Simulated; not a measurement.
The numbers below are computed, except where a source is named.
Species: Kr III. Configuration: [Ar] 3d10 4s2 4p4. Code: a radial shooting solver on a logarithmic mesh with Libxc functionals. Model: scalar-relativistic Kohn-Sham, MS2 meta-GGA, spin-polarised, spherical densities, finite nucleus; open shells are filled with parallel spins first; meta-GGA in the generalised Kohn-Sham scheme; Fermi nuclear charge, rms radius 4.1884 fm.

Normalised radial functions P(r) = r R(r), r in bohr:

| r | 3d down | 4s up | 4d down |
|---|---|---|---|
| 0.002443 | 0.0000 | 0.0468 | 0.0000 |
| 0.003732 | 0.0000 | 0.0671 | 0.0000 |
| 0.005703 | 0.0002 | 0.0936 | 0.0000 |
| 0.008715 | 0.0005 | 0.1250 | 0.0001 |
| 0.01332 | 0.0017 | 0.1552 | 0.0004 |
| 0.02019 | 0.0054 | 0.1694 | 0.0011 |
| 0.03085 | 0.0170 | 0.1422 | 0.0035 |
| 0.04714 | 0.0500 | 0.0424 | 0.0103 |
| 0.07203 | 0.1359 | -0.1296 | 0.0280 |
| 0.1101 | 0.3271 | -0.2770 | 0.0671 |
| 0.1682 | 0.6654 | -0.1997 | 0.1347 |
| 0.2549 | 1.0814 | 0.1686 | 0.2115 |
| 0.3896 | 1.3371 | 0.4586 | 0.2329 |
| 0.5953 | 1.1639 | 0.1251 | 0.1164 |
| 0.9096 | 0.6640 | -0.6195 | -0.1472 |
| 1.39 | 0.2222 | -0.9261 | -0.4496 |
| 2.107 | 0.0385 | -0.5626 | -0.5985 |
| 3.22 | 0.0021 | -0.1317 | -0.5261 |
| 4.92 | 0.0000 | -0.0092 | -0.2651 |
| 7.518 | 0.0000 | -0.0001 | -0.0596 |

3d down: eigenvalue -106.86 eV, 0 radial nodes, <r> = 0.554 bohr, 90 % of the charge inside 0.905 bohr. 4s up: eigenvalue -47.984 eV, 3 radial nodes at r = 0.0530, 0.216, 0.642 bohr, <r> = 1.51 bohr, 90 % of the charge inside 2.21 bohr. 4d down (empty): eigenvalue -10.818 eV, 1 radial node at r = 0.735 bohr, <r> = 2.88 bohr, 90 % of the charge inside 4.50 bohr.

Timing: the run behind this took 0.16 s (wall time) on one thread (processor not recorded).
